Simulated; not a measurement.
Reactions of C2H3NO, SMILES `NC=C=O`.

Isolated molecules relaxed with PBE0-D4/def2-TZVP; ΔE leaves out vibrations. CBS: MP2 limit from def2 TZ/QZ plus the TZ coupled-cluster correction, frozen cores. This one scheme is used for every species, atoms too. Functionals use def2-TZVPP. No spin–orbit coupling; open shells (•) take unrestricted orbitals. Spin–orbit coupling would lower the free atoms: a little for C, O. Elements past krypton have def2 core potentials. Bonds to Te are less sure, by a few kJ/mol each and by 10 to 20 or more in all where they break to atoms, as the def2 sets lack core-valence functions. One conformer a species, not always the lowest.

| reaction | r2SCAN-D4 (kJ/mol) | LDA (SPW92) (kJ/mol) | CCSD(T)/CBS(def2) (kJ/mol) |
| --- | --- | --- | --- |
| `NC=C=O` + H₂S → `O=C=CS` + NH₃ | -47 | -38 | -46 |
| `NC=C=O` → `OC1=CN1` | 233 | 212 | 223 |
| `NC=C=O` → `C1=NCO1` | 44 | 31 | 32 |
| `NC=C=O` → `N=CC=O` | -10 | 5 | -28 |
| `NC=C=O` → `OC1=NC1` | 69 | 61 | 63 |
| `NC=C=O` + H₂Te → `O=C=C[TeH]` + NH₃ | -75 | -61 | -81 |
| `NC=C=O` → `N=C=CO` | 60 | 56 | 56 |
| `NC=C=O` → `C=CN=O` | 171 | 179 | 159 |
| `NC=C=O` → `N=C1CO1` | 48 | 43 | 51 |
| `NC=C=O` → 2 C• + 3 H• + N• + O• | 2916 | 3453 | 2891 |

Largest T1 diagnostic: 0.016, for `O=C=CS`.

Wall times of runs on species here (3 to 7 atoms): PBE0-D4/def2-TZVPP single point (13 runs), 0.25 to 2.8 s each; PBE0-D4/def2-TZVP vibrational analysis (13 runs), 1.5 s to 1.8 min each. They ran on 2 to 4 threads of various AMD EPYC, Arm Neoverse and Intel Xeon processors (where recorded). Some hosts were shared, and the program was a development build.
